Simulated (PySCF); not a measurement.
One formula, C7H12GaN, several structures.

PySCF, CAM-B3LYP/def2-SVPD, density fitting, gas phase; each molecule at its own PBE0-D3(BJ)/def2-SVP geometry, one conformer. Singlet excitations by full TDDFT with frozen cores, triplets by Tamm–Dancoff TDDFT and ionisation energies by ΔSCF, from the lowest of the holes tried. 

Torsions of the conformers computed, which needn't be the lowest (atom-mapped SMILES):
- `[CH3:1][N@@H+:2]([GaH3-:3])[c:4]1[cH:5][cH:6][cH:7][cH:8][cH:9]1`: C1–N2–C4–C5 -40°
- `[CH3:1][CH2:2][GaH2-:3][n+:4]1[cH:5][cH:6][cH:7][cH:8][cH:9]1`: C1–C2–Ga3–N4 56°, C2–Ga3–N4–C5 84°
- `[CH3:1][Ga@@H-:2]([NH3+:3])[c:4]1[cH:5][cH:6][cH:7][cH:8][cH:9]1`: C1–Ga2–C4–C5 -11°
- `[CH3:1][CH2:2][c:3]1[cH:4][cH:5][n+:6]([GaH3-:7])[cH:8][cH:9]1`: C1–C2–C3–C4 88°
- `[CH2:1]=[C:2]([CH3:3])[C@@H:4]([C:5]#[C:6][CH3:7])[NH:8][GaH2:9]`: C1–C2–C4–C5 -117°, C2–C4–N8–Ga9 -117°

The conformers of `CC#C[C@H]1CC[N]([GaH2])C1` aren't listed.

Reference: `C[N@@H+]([GaH3-])c1ccccc1`, with HOMO energy -8.29 eV, LUMO energy 0.37 eV, lowest singlet excitation 5.29 eV, lowest triplet excitation 4.02 eV, mean polarisability 122.7 au and vertical ionisation energy 8.87 eV.

Changes against it:

```
                    molecule  Δ electronic energy (kcal/mol)  Δ HOMO energy (eV)  Δ LUMO energy (eV)  Δ lowest singlet excitation (eV)  Δ lowest triplet excitation (eV)  Δ mean polarisability (au)  Δ vertical ionisation energy (eV)
      CCc1cc[n+]([GaH3-])cc1                            -7.4               -0.14               -1.09                             +0.04                             +0.20                        +1.2                              +0.45
   CC#C[C@H]1CC[N]([GaH2])C1                           +35.9               +0.78               +0.24                             -0.03                             +0.75                        -8.3                              -0.94
      Cc1ccc[n+]([GaH3-])c1C                           -10.1               -0.24               -0.97                             -0.08                             +0.08                        +0.1                              +0.48
C=C(C)[C@@H](C#CC)[NH][GaH2]                           +45.5               +0.13               -0.25                             +0.27                             +0.34                        -1.2                              -0.23
```

Rows whose labels were lost:

```json
{"row": "P", "Δ electronic energy (kcal/mol)": "-19.7", "Δ HOMO energy (eV)": "+0.23", "Δ LUMO energy (eV)": "-0.06", "Δ lowest singlet excitation (eV)": "+0.08", "Δ lowest triplet excitation (eV)": "+0.03", "Δ mean polarisability (au)": "-0.6", "Δ vertical ionisation energy (eV)": "-0.24"}
{"row": "Q", "Δ electronic energy (kcal/mol)": "-4.5", "Δ HOMO energy (eV)": "+0.50", "Δ LUMO energy (eV)": "-1.23", "Δ lowest singlet excitation (eV)": "-0.68", "Δ lowest triplet excitation (eV)": "+0.15", "Δ mean polarisability (au)": "-2.5", "Δ vertical ionisation energy (eV)": "-0.42"}
```

Task: Which row belongs to which of `C[CH2][GaH2-][n+]1ccccc1` and `[CH3][Ga@@H-]([NH3+])[c]1ccccc1`?

Result: P = `[CH3][Ga@@H-]([NH3+])[c]1ccccc1` and Q = `C[CH2][GaH2-][n+]1ccccc1`. P and Q are told apart most clearly by the electronic energy (-19.7 against -4.5 kcal/mol).

Task: Which row has the smallest HOMO–LUMO gap and which the largest, and does the HOMO or the LUMO shift more there?

Result: Smallest, counted from the reference: Q, -1.73 eV (HOMO +0.50, LUMO -1.23), the larger shift being that of the LUMO. Largest: P, -0.29 eV (HOMO +0.23, LUMO -0.06), the larger shift being that of the HOMO. The gap of the reference itself lies above all of them.

Cost: 7 timed runs behind this (TDDFT CAM-B3LYP/def2-SVPD; inputs of 21 atoms) needed 4 to 20 min of wall time each (median 10 min), on one thread of various Arm Neoverse processors. The hosts were shared with other jobs.
